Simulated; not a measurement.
Reactions of CH3AlCl2 (`[CH3][Al]([Cl])[Cl]`).

Gas-phase electronic energies from the program, PBE0-D4/def2-TZVP geometries. CCSD(T)/CBS adds triple-zeta CCSD(T) − MP2 to the extrapolated MP2 energy (def2 sets, frozen cores). This one scheme is used for every species. DFT in def2-TZVPP. Elements past krypton have def2 core potentials. For I, Se, Ti outer-core shells are correlated without core-valence functions, which leaves a few kJ/mol of doubt a bond. Scalar relativity is left out up to krypton. Each species was taken in one conformer, which may not be the lowest.

| reaction | B2PLYP (kJ/mol) | r2SCAN-D4 (kJ/mol) | PBE-D4 (kJ/mol) | ωB97M-V (kJ/mol) | CCSD(T)/CBS(def2) (kJ/mol) |
| --- | --- | --- | --- | --- | --- |
| `[CH3][Al]([Cl])[Cl]` + `SBS` → `[CH3][Al]([SH])[Cl]` + `SBCl` | 40 | 41 | 38 | 39 | 40 |
| `[CH3][Al]([Cl])[Cl]` + `CB(F)I` → `[Cl][Al]([Cl])[I]` + `CB(C)F` | -77 | -76 | -71 | -77 | -80 |
| `[CH3][Al]([Cl])[Cl]` + `[F][Ti]([F])([F])[SH]` → `[SH][Al]([Cl])[Cl]` + `[CH3][Ti]([F])([F])[F]` | 12 | 12 | 15 | 1 | -3 |
| `[CH3][Al]([Cl])[Cl]` + `FB(Cl)[SeH]` → `[Cl][AlH][Cl]` + `C[Se]B(F)Cl` | 50 | 54 | 50 | 52 | 49 |
| `[CH3][Al]([Cl])[Cl]` + `CC=N` → `C/C=N/C` + `[Cl][AlH][Cl]` | 63 | 67 | 63 | 67 | 66 |
| `[CH3][Al]([Cl])[Cl]` + `CN(C)BN` → `N[BH][Al]([Cl])[Cl]` + `CN(C)C` | 181 | 183 | 169 | 182 | 179 |
| `[CH3][Al]([Cl])[Cl]` + CH₃SH → `C[S][Al]([CH3])[Cl]` + HCl | 57 | 53 | 46 | 55 | 52 |
| `[CH3][Al]([Cl])[Cl]` + `BC[SiH](O)F` → `[CH3][Al]([Cl])[SiH](O)F` + `BCCl` | 277 | 283 | 255 | 284 | 280 |
| `[CH3][Al]([Cl])[Cl]` + NH₃ → `[NH2][Al]([Cl])[Cl]` + CH₄ | -95 | -93 | -84 | -90 | -91 |
| `[CH3][Al]([Cl])[Cl]` + `CCBS` → `[CH3][Al]([Cl])[BH]S` + `CCCl` | 242 | 243 | 225 | 243 | 239 |

Largest T1 diagnostic: 0.025, for `[F][Ti]([F])([F])[SH]`.

Wall-clock times of runs on species here (2 to 14 atoms): PBE-D4/def2-TZVPP single point (30 runs), 0.25 to 8 s each; r2SCAN-D4/def2-TZVPP single point (30 runs), 0.6 to 16 s each; PBE0-D4/def2-TZVP relaxation (30 runs), 0.65 s to 3 min each; PBE0-D4/def2-TZVP vibrational analysis (29 runs), 1.5 s to 4.3 min each. They ran on 2 to 4 threads of various AMD EPYC, Arm Neoverse and Intel Xeon processors (where recorded). Some hosts were shared with other jobs. The program was a development build.
